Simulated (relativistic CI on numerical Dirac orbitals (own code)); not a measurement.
**Line list: Electric-dipole lines, Ds⁴¹⁺**

Method of calculation: Dirac-Coulomb-Breit CI, orbitals from a KLI potential per configuration, QED by a radiative potential, unscaled Slater integrals (own radial code, finite nucleus).

CI space (outside the closed core [Kr] 4d10 4f14): 5s2.5p6.5d, 5s2.5p6.5f, 5s2.5p5.5d2, 5s2.5p6.5g, 5s2.5p5.5d.5f, 5s2.5p6.6s, 5s.5p6.5d2, 5s2.5p5.5d.5g, 5s2.5p6.6p, 5s.5p6.5d.5f, 5s2.5p6.6d, 5s2.5p5.5d.6s, 5p6.5d3, 5p5.5d4, 5p5.5d3.5f. Double excitations out of closed p, d and f shells are left out; levels of such configurations are missing from the list, as are those of other unlisted configurations, and high levels can miss mixing partners. These lack a partner that the ground configuration has and come out too high: 5s2.5p5.5d.5g, 5s2.5p5.5d.6s.

```tsv
λ vac (nm)	Lower	Upper	A (s⁻¹)	E lower (eV)	E upper (eV)
2.5441	5s2.5p6.5d 2D_3/2 [1]	5s2.5p5.5d.6s 2F°_5/2 [134]	4.06e+12	0.000	487.333
2.5592	5s2.5p6.5d 2D_5/2 [2]	5s2.5p5.5d.6s 2F°_7/2 [141]	3.66e+12	37.446	521.917
3.0538	5s2.5p6.5d 2D_3/2 [1]	5s2.5p5.5d2 2D°_3/2 [47]	1.19e+13	0.000	405.993
3.0707	5s2.5p6.5d 2D_5/2 [2]	5s2.5p5.5d2 2P°_3/2 [84]	7.62e+12	37.446	441.205
3.0781	5s2.5p6.5d 2D_5/2 [2]	5s2.5p5.5d2 2F°_7/2 [82]	7.89e+12	37.446	440.246
3.0914	5s2.5p6.5d 2D_5/2 [2]	5s2.5p5.5d2 2D°_5/2 [78]	8.07e+12	37.446	438.508
3.1984	5s2.5p6.5d 2D_3/2 [1]	5s2.5p5.5d2 4G°_5/2 [36]	2.24e+12	0.000	387.642
3.5464	5s2.5p5.5d2 2H°_11/2 [13]	5s.5p6.5d2 2G_9/2 [150]	3.36e+12	198.241	547.847
3.5536	5s2.5p5.5d2 2G°_7/2 [6]	5s.5p6.5d2 4F_5/2 [137]	3.97e+12	161.272	510.165
3.5654	5s2.5p5.5d2 4G°_9/2 [9]	5s.5p6.5d2 4F_7/2 [145]	3.49e+12	194.464	542.209
4.9385	5s2.5p5.5d2 4F°_5/2 [5]	5s2.5p5.5d.5f 2G_7/2 [53]	1.96e+12	160.143	411.197
4.9396	5s2.5p6.5d 2D_3/2 [1]	5s2.5p6.5f 2F°_5/2 [30]	3.59e+12	0.000	250.998
4.9412	5s2.5p5.5d2 2G°_7/2 [6]	5s2.5p5.5d.5f 2G_9/2 [55]	1.15e+12	161.272	412.189
4.9742	5s2.5p5.5d2 4D°_3/2 [3]	5s2.5p5.5d.5f 4F_5/2 [48]	1.75e+12	156.838	406.092
4.9861	5s2.5p5.5d2 2G°_7/2 [6]	5s2.5p5.5d.5f 4G_9/2 [51]	1.60e+12	161.272	409.930
5.0227	5s2.5p5.5d2 2G°_9/2 [19]	5s2.5p5.5d.5f 2H_11/2 [102]	2.26e+12	205.140	451.987
5.0248	5s2.5p5.5d2 2H°_11/2 [13]	5s2.5p5.5d.5f 4H_13/2 [91]	2.46e+12	198.241	444.985
5.0292	5s2.5p5.5d2 4D°_1/2 [4]	5s2.5p5.5d.5f 4F_3/2 [46]	1.91e+12	158.276	404.804
5.0446	5s2.5p5.5d2 4G°_9/2 [9]	5s2.5p5.5d.5f 2H_11/2 [81]	1.45e+12	194.464	440.241
5.4500	5s2.5p5.5d2 4F°_9/2 [26]	5s2.5p5.5d.5f 2H_11/2 [113]	2.24e+12	235.884	463.379
5.4655	5s2.5p5.5d2 4G°_11/2 [23]	5s2.5p5.5d.5f 2I_13/2 [108]	2.41e+12	231.700	458.550
5.5160	5s2.5p6.5d 2D_5/2 [2]	5s2.5p6.5f 2F°_7/2 [33]	2.34e+12	37.446	262.220
5.5430	5s2.5p6.5f 2F°_5/2 [30]	5s2.5p5.5d.5f 2F_7/2 [124]	3.36e+12	250.998	474.675
5.5571	5s2.5p6.5d 2D_5/2 [2]	5s2.5p5.5d2 2D°_5/2 [32]	2.70e+12	37.446	260.555
5.5797	5s2.5p6.5d 2D_3/2 [1]	5s2.5p5.5d2 2P°_1/2 [22]	2.29e+12	0.000	222.206
5.6374	5s2.5p6.5d 2D_5/2 [2]	5s2.5p5.5d2 2P°_3/2 [31]	2.02e+12	37.446	257.376
5.7036	5s2.5p6.5f 2F°_7/2 [33]	5s2.5p5.5d.5f 2G_9/2 [129]	3.99e+12	262.220	479.598
5.7097	5s2.5p6.5d 2D_3/2 [1]	5s2.5p5.5d2 2D°_3/2 [21]	1.95e+12	0.000	217.146
5.7208	5s2.5p5.5d2 4G°_9/2 [9]	5s2.5p5.5d.5f 2H_11/2 [52]	7.89e+11	194.464	411.190
5.8380	5s2.5p6.5d 2D_3/2 [1]	5s2.5p5.5d2 2F°_5/2 [20]	7.97e+11	0.000	212.373
```

Terms are leading LS components. Brackets give the number of a level in order of energy, since labels repeat. The list gives strong lines, with weight on those to low levels, without lines whose two gauges differ by over a factor of 2.5, among the lowest 200 of 1745 levels, so that lines to higher ones, which can be the strongest, are missing. Levels whose partners in the same complex of configurations lie outside the list can be far off, and so can their lines. Rates are taken at the computed energies, electric ones in the length gauge.

At this charge energies of transitions that change n are usually good to better than 1 %, and those within a shell (Δn = 0) to a few per cent.

**Question.** From the table, what is the radiative lifetime of 5s2.5p5.5d.6s 2F°_5/2?

**Answer.** The listed rates from this level add up to about 4.06e+12 s⁻¹, 100 % of its decay; with all channels τ = 2.46e-13 s.

LS names give the leading component of a level, which can be under half, so a name can repeat, a term be missing and a line seem to break the LS rules.

Cost: the run behind this took 1.7 s on one thread of Arm Neoverse V2. The host was shared with other jobs.
